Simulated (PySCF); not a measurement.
Shieldings and the share of exact exchange

Molecule: SMILES F[CH2][GeH3], CH5FGe.

Atom-mapped SMILES (the numbers label the heavy atoms): `[F:1][CH2:2][GeH3:3]`; H(Xn) means a hydrogen on atom n.

GIAO shieldings (ppm, equivalent atoms averaged) in PySCF on the PBE0-D3(BJ)/def2-SVP geometry, basis pcSseg-2, gas phase, non-relativistic:

| functional | exact exchange (%) | σ(F1) | σ(C2) | σ(Ge3) |
| --- | --- | --- | --- | --- |
| BLYP | 0 | 439.9 | 90.7 | 1494.5 |
| BP86 | 0 | 444.8 | 96.5 | 1512.2 |
| PBE | 0 | 443.9 | 96.6 | 1522.9 |
| B3LYP | 20 | 453.8 | 98.5 | 1535.0 |
| PBE0 | 25 | 459.7 | 105.6 | 1571.3 |
| mPW1PW91 | 25 | 459.3 | 104.9 | 1563.5 |
| HF | 100 | 489.6 | 122.8 | 1690.0 |

Q: Fit each shielding as a line in the percentage of exact exchange.

A: σ(F1) = 444.5 + 0.47 x (rms 2.6 ppm); σ(C2) = 95.3 + 0.28 x (rms 2.6 ppm); σ(Ge3) = 1511.7 + 1.81 x (rms 11.0 ppm). The functionals also differ in their semilocal parts, which the line can't hold; Hartree–Fock has no correlation at all.

Q: What does the line predict for BHandHLYP (50 %), and what does the run give?

A: σ(F1): 468.0 predicted, 469.8 computed; σ(C2): 109.3 predicted, 108.2 computed; σ(Ge3): 1602.2 predicted, 1594.7 computed ppm.

Time and hardware: 8 timed runs behind this (inputs of 8 atoms) needed 9.5 to 16 s of wall time each (median 12 s), on one thread of Intel Xeon 6975P-C (where recorded). Among them: BHandHLYP/pcSseg-2 NMR shielding, 9.5 s; PBE/pcSseg-2 NMR shielding, 16 s. This isn't a like-for-like benchmark. Some hosts were shared with other jobs, which can slow a run.
